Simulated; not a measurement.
trans-Si(OMe2)2Cl4 (C₄H₁₂Cl₄O₂Si), 23 atoms. Hardware: 2 threads of AMD EPYC 7R13 on a shared host and a share (18 GiB) of an NVIDIA H100 80GB HBM3.

Correlated methods freeze 31 core orbitals. Single mean-field runs in def2-TZVP are fitted with def2-universal-jkfit.

Task: How many basis functions does each of these runs have, and roughly what does it cost? r2SCAN-D4/def2-TZVP, charge 0 triplet at the geometry of the charge 0 singlet, energy, from earlier orbitals; BHLYP-D4/def2-TZVP, charge 0 singlet, energy, from earlier orbitals; RPA@PBE/def2-TZVP, charge 0 singlet, energy, from earlier orbitals; LC-ωPBE (ω = 0.15 bohr⁻¹)/def2-SVP, charge 0 singlet, energy, from earlier orbitals; PBE-D4/def2-TZVP, charge 0 singlet, energy, from earlier orbitals; PBE-D4/def2-SVP, charge 0 singlet, energy, from earlier orbitals; LC-ωPBE (ω = 0.20 bohr⁻¹)/def2-SVP, charge 1 doublet at the geometry of the charge 0 singlet, energy, from earlier orbitals; PBE-D4/def2-TZVP, charge 1 doublet at the geometry of the charge 0 singlet, energy, from earlier orbitals; LC-ωPBE (ω = 0.15 bohr⁻¹)/def2-SVP, charge 1 doublet at the geometry of the charge 0 singlet, energy, from earlier orbitals; LC-ωPBE (ω = 0.10 bohr⁻¹)/def2-SVP, charge 1 doublet at the geometry of the charge 0 singlet, energy, from earlier orbitals; LC-ωPBE (ω = 0.20 bohr⁻¹)/def2-SVP, charge 0 singlet, energy, from earlier orbitals; PBE0-D4/def2-TZVP, charge 0 singlet, energy and forces, from earlier orbitals.

Result: Other jobs shared the machine, so times can vary by a factor of up to 3.

```
                                                                                                                        run  functions  fitting or Cholesky vectors  wall time  peak host memory (GiB)
                                                           PBE-D4/def2-SVP, charge 0 singlet, energy, from earlier orbitals        234                         2590      2.2 s                    0.85
                                                        BHLYP-D4/def2-TZVP, charge 0 singlet, energy, from earlier orbitals        443                         1310      2.3 s                    0.82
                                        LC-ωPBE (ω = 0.15 bohr⁻¹)/def2-SVP, charge 0 singlet, energy, from earlier orbitals        234                         2590      2.4 s                    0.85
                                        LC-ωPBE (ω = 0.20 bohr⁻¹)/def2-SVP, charge 0 singlet, energy, from earlier orbitals        234                         2590      2.4 s                    0.85
                                                          PBE-D4/def2-TZVP, charge 0 singlet, energy, from earlier orbitals        443                         1310      2.6 s                    0.82
                  PBE-D4/def2-TZVP, charge 1 doublet at the geometry of the charge 0 singlet, energy, from earlier orbitals        443                         1310      3.3 s                    0.89
LC-ωPBE (ω = 0.20 bohr⁻¹)/def2-SVP, charge 1 doublet at the geometry of the charge 0 singlet, energy, from earlier orbitals        234                         2590      3.4 s                     0.9
                                              PBE0-D4/def2-TZVP, charge 0 singlet, energy and forces, from earlier orbitals        443                         1310      3.4 s                    0.93
LC-ωPBE (ω = 0.15 bohr⁻¹)/def2-SVP, charge 1 doublet at the geometry of the charge 0 singlet, energy, from earlier orbitals        234                         2590      3.9 s                    0.89
LC-ωPBE (ω = 0.10 bohr⁻¹)/def2-SVP, charge 1 doublet at the geometry of the charge 0 singlet, energy, from earlier orbitals        234                         2590        4 s                    0.99
               r2SCAN-D4/def2-TZVP, charge 0 triplet at the geometry of the charge 0 singlet, energy, from earlier orbitals        443                         1310      4.8 s                       1
                                                         RPA@PBE/def2-TZVP, charge 0 singlet, energy, from earlier orbitals        443                         2874      5.5 s                     2.2
```
